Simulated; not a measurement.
Born–Oppenheimer molecular dynamics of BClFH$_{2}$N (6 atoms, charge 0, multiplicity 1). It starts from a relaxed structure.

Level of theory: RKS PBE-D4/6-31G*.

```
ensemble                      : NVE (velocity Verlet)
time step                     : 0.5 fs
steps asked                   : 250
starting velocities drawn for : 1000 K
seed                          : 336332
```

Frames 5 fs apart, positions in Å, forces in eV/Å.

Velocities at 30 fs (Å/ps):

```
B 0.48 6.17 1.56
Cl -0.77 -0.32 -2.61
F -6.16 -1.90 -0.50
N 6.62 -0.55 6.58
H 1.53 0.99 6.68
H 44.67 -12.24 -13.52
```

```xyz
6
Properties=species:S:1:pos:R:3:forces:R:3 time_fs=30 energy_less_start_eV=0.253 T=513
B -0.059 0.038 -0.015 -4.11 -0.88 0.38
Cl 0.011 -0.421 1.681 -0.22 -0.32 0.71
F 1.036 0.407 -0.542 2.84 1.09 -1.80
N -1.302 -0.029 -0.767 0.10 0.33 0.66
H -2.249 -0.174 -0.372 0.94 -0.12 0.23
H -1.419 0.505 -1.628 0.45 -0.10 -0.18
6
Properties=species:S:1:pos:R:3:forces:R:3 time_fs=35 energy_less_start_eV=0.161 T=689
B -0.098 0.058 0.000 -0.69 -0.69 0.73
Cl 0.006 -0.424 1.671 -0.19 -0.30 1.21
F 1.024 0.405 -0.556 1.78 0.78 -1.19
N -1.267 -0.027 -0.734 0.61 0.60 -1.09
H -2.167 -0.173 -0.330 -0.85 -0.07 0.08
H -1.185 0.403 -1.665 -0.66 -0.32 0.27
6
Properties=species:S:1:pos:R:3:forces:R:3 time_fs=40 energy_less_start_eV=0.350 T=325
B -0.148 0.063 0.031 4.50 0.31 0.46
Cl 0.000 -0.429 1.669 -0.16 -0.32 1.70
F 1.033 0.412 -0.585 -0.54 0.03 0.22
N -1.234 -0.017 -0.715 -3.31 -0.10 -1.35
H -2.165 -0.178 -0.309 0.31 0.07 -0.77
H -1.082 0.243 -1.684 -0.79 0.01 -0.25
6
Properties=species:S:1:pos:R:3:forces:R:3 time_fs=45 energy_less_start_eV=0.206 T=603
B -0.115 0.074 0.066 1.84 0.35 -2.30
Cl -0.007 -0.436 1.679 0.01 -0.33 2.05
F 1.038 0.421 -0.612 -0.59 -0.10 0.71
N -1.244 -0.007 -0.719 -0.64 0.15 -0.90
H -2.180 -0.183 -0.413 -0.57 -0.25 0.32
H -1.151 0.086 -1.730 -0.04 0.19 0.12
6
Properties=species:S:1:pos:R:3:forces:R:3 time_fs=50 energy_less_start_eV=0.263 T=494
B -0.043 0.090 0.056 -2.55 -0.61 -2.24
Cl -0.014 -0.445 1.702 0.16 0.03 1.03
F 1.038 0.428 -0.631 0.89 0.27 0.08
N -1.270 0.004 -0.737 0.26 -0.10 0.30
H -2.239 -0.226 -0.470 0.78 0.03 0.58
H -1.236 -0.031 -1.761 0.47 0.37 0.24
6
Properties=species:S:1:pos:R:3:forces:R:3 time_fs=55 energy_less_start_eV=0.228 T=560
B -0.022 0.094 0.000 -3.68 -1.22 -0.08
Cl -0.020 -0.453 1.731 0.19 0.48 -0.58
F 1.048 0.439 -0.649 1.55 0.46 -0.41
N -1.289 0.015 -0.750 1.92 0.16 0.96
H -2.189 -0.280 -0.390 0.02 -0.13 0.33
H -1.229 -0.062 -1.759 -0.01 0.26 -0.23
6
Properties=species:S:1:pos:R:3:forces:R:3 time_fs=60 energy_less_start_eV=0.187 T=639
B -0.072 0.074 -0.059 0.92 -0.28 1.21
Cl -0.024 -0.459 1.757 0.02 0.62 -1.60
F 1.074 0.455 -0.670 -0.56 -0.26 0.53
N -1.282 0.027 -0.748 0.10 -0.25 -0.02
H -2.097 -0.348 -0.257 0.04 0.05 -0.57
H -1.225 -0.032 -1.774 -0.51 0.12 0.45
6
Properties=species:S:1:pos:R:3:forces:R:3 time_fs=65 energy_less_start_eV=0.408 T=214
B -0.103 0.046 -0.092 4.59 0.54 2.08
Cl -0.029 -0.461 1.772 -0.09 0.58 -2.06
F 1.094 0.467 -0.685 -1.85 -0.76 1.04
N -1.273 0.035 -0.745 -1.95 -0.55 -0.09
H -2.018 -0.419 -0.224 -0.46 0.07 -0.40
H -1.323 0.028 -1.748 -0.24 0.12 -0.57
6
Properties=species:S:1:pos:R:3:forces:R:3 time_fs=70 energy_less_start_eV=0.250 T=517
B -0.047 0.030 -0.084 0.62 0.38 0.66
Cl -0.034 -0.458 1.774 0.11 0.48 -2.05
F 1.093 0.471 -0.688 -0.93 -0.53 0.81
N -1.290 0.035 -0.746 -0.14 -0.57 -0.21
H -2.038 -0.471 -0.278 -0.20 0.14 0.06
H -1.470 0.118 -1.764 0.54 0.11 0.73
6
Properties=species:S:1:pos:R:3:forces:R:3 time_fs=75 energy_less_start_eV=0.361 T=305
B 0.022 0.020 -0.059 -3.91 -0.24 0.10
Cl -0.038 -0.453 1.762 0.38 0.34 -1.68
F 1.082 0.469 -0.682 0.91 0.13 0.01
N -1.310 0.024 -0.744 1.81 -0.72 2.02
H -2.096 -0.489 -0.330 0.34 0.26 0.17
H -1.514 0.237 -1.706 0.46 0.23 -0.62
6
Properties=species:S:1:pos:R:3:forces:R:3 time_fs=80 energy_less_start_eV=0.231 T=555
B 0.014 0.007 -0.031 -3.21 0.11 -0.49
Cl -0.040 -0.445 1.738 0.44 0.10 -0.92
F 1.079 0.467 -0.673 0.43 -0.06 0.26
N -1.300 0.004 -0.719 2.27 0.33 0.09
H -2.110 -0.462 -0.335 -0.20 0.00 0.20
H -1.437 0.383 -1.679 0.27 -0.47 0.85
6
Properties=species:S:1:pos:R:3:forces:R:3 time_fs=85 energy_less_start_eV=0.133 T=744
B -0.057 -0.002 -0.013 1.77 0.80 -0.12
Cl -0.038 -0.436 1.708 0.35 -0.19 0.09
F 1.081 0.464 -0.661 -1.24 -0.61 0.96
N -1.258 -0.016 -0.684 -0.93 -0.47 0.14
H -2.128 -0.409 -0.310 0.34 0.34 -0.18
H -1.308 0.461 -1.562 -0.30 0.13 -0.89
```

Of the whole run (125 fs, mean temperature of the second half 471 K): The conserved energy stayed within 0.24 meV per atom of its start (net change 0.18 meV per atom), so the integration is sound. Over the second half the temperature averaged 0.47 of the 1000 K drawn at the start: a run that starts near a minimum puts about half its kinetic energy into the potential. A run of 0.12 ps of so small a system gives no equilibrium averages.

The run took 5.1 min on 1 thread of Intel(R) Xeon(R) Platinum 8375C CPU @ 2.90GHz (Ice Lake), on a shared host, peak memory 0.13 GiB.
